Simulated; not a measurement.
CH5FSiZn can be A, `FC[SiH2][ZnH]`, or B, `[F][Zn][CH2][SiH3]`.

Program: an electronic-structure code. Geometries: PBE0-D4/def2-TZVP. ΔE: electronic, gas phase. CCSD(T)/CBS is the MP2 limit (def2-TZVPP, def2-QZVPP) plus CCSD(T) − MP2 in def2-TZVPP, frozen cores. Functionals use def2-TZVPP. B3LYP here is the variant with VWN-RPA as its local correlation; programs differ in this. Scalar relativity is left out up to krypton. Each species was taken in one conformer, which may not be the lowest.

Which isomer does CCSD(T)/CBS put lower? Give the gap. (Estimate.)

The program gave: B, by 185.7 kJ/mol.

Give E(B) − E(A) in kJ/mol with B3LYP, CCSD(T)/def2-TZVPP, CCSD/def2-TZVPP, PBE-D4, ωB97M-V, MP2/def2-TZVPP, PBE0-D4. (Best estimate.)

The program gave: B3LYP -163.2, CCSD(T)/def2-TZVPP -177.6, CCSD/def2-TZVPP -176.9, PBE-D4 -156.1, ωB97M-V -166.2, MP2/def2-TZVPP -197.3, PBE0-D4 -159.3. None reverses the order clearly.

Largest T1 diagnostic: 0.015.

In def2-TZVPP, CCSD(T) changes the Hartree–Fock value by −11.4 kJ/mol (the triples alone add −0.7 kJ/mol) and MP2 changes it by −31.1 kJ/mol. From PBE to PBE0 (25 % exact exchange), in def2-TZVPP and without D4, E(B) − E(A) moves by −3.2 kJ/mol.

Wall-clock times of runs on species here (9 atoms): PBE-D4/def2-TZVPP single point (2 runs), 2 s each; B97M-V/def2-TZVPP single point, 7 s; wB97M-V/def2-TZVPP single point (2 runs), 9.5 s each; PBE0-D4/def2-TZVP vibrational analysis, 88 s. They ran on 4 threads of Arm Neoverse V2. The hosts were shared, so the times are rough. The program was a development build.
